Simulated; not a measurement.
Reactions of C2H3AlFN (`C#[C][Al]([NH2])[F]`).

Calculated with an electronic-structure code (gas phase, PBE0-D4/def2-TZVP geometries, no zero-point term in ΔE). CBS: MP2 limit from def2 TZ/QZ plus the TZ coupled-cluster correction, frozen cores. This one scheme is used for every species. Functionals use def2-TZVPP. Each species was taken in one conformer, which may not be the lowest.

| reaction | ωB97M-V (eV) |
| --- | --- |
| `C#[C][Al]([NH2])[F]` + `N[SiH2]C=S` → `N[SiH2][Al]([NH2])[F]` + `C#CC=S` | 0.84 |
| `C#[C][Al]([NH2])[F]` → `[CH3][Al]([F])[C]#N` | -0.44 |
| `C#[C][Al]([NH2])[F]` + NH₃ → `[NH2][Al]([NH2])[F]` + `C#C` | -0.22 |
| `C#[C][Al]([NH2])[F]` + `[SiH3][O][Al]([Cl])[Cl]` → `[NH2][Al]([F])[O][SiH3]` + `C#[C][Al]([Cl])[Cl]` | 0.03 |
| `C#[C][Al]([NH2])[F]` + H₂ → `C#[C][AlH][F]` + NH₃ | 0.78 |
| `C#[C][Al]([NH2])[F]` + `CC1=CC1` → `C#[C][AlH][NH2]` + `FCC1=CC1` | 2.81 |
| `C#[C][Al]([NH2])[F]` + H₂ → `C#[C][AlH][NH2]` + H–F | 1.71 |
| `C#[C][Al]([NH2])[F]` + `CCS` → `[NH2][Al]([F])[SH]` + `C#CCC` | -0.81 |
| `C#[C][Al]([NH2])[F]` + H–F → `C#[C][Al]([F])[F]` + NH₃ | -0.89 |
| `C#[C][Al]([NH2])[F]` + H₂S → `[NH2][Al]([F])[SH]` + `C#C` | -0.48 |

(1) Give the CCSD(T)/CBS values in the same order. (Best estimate.)

Largest T1 diagnostic: 0.016, for `C#CC=S`.

## Answers

(1) The program gave: 0.82, -0.36, -0.22, 0.02, 0.80, 2.91, 1.71, -0.79, -0.88, -0.48 eV.

Wall times of runs on species here (2 to 11 atoms): PBE0-D4/def2-TZVPP single point (22 runs), 0.05 to 7 s each on 2 to 4 threads; PBE0-D4/def2-TZVP vibrational analysis (21 runs), 0.15 s to 5.1 min each on 2 to 4 threads, plus one NVIDIA H100 GPU for one of the runs. They ran on various AMD EPYC, Arm Neoverse and Intel Xeon processors (where recorded). Some hosts and some GPUs were shared, and the program was a development build.
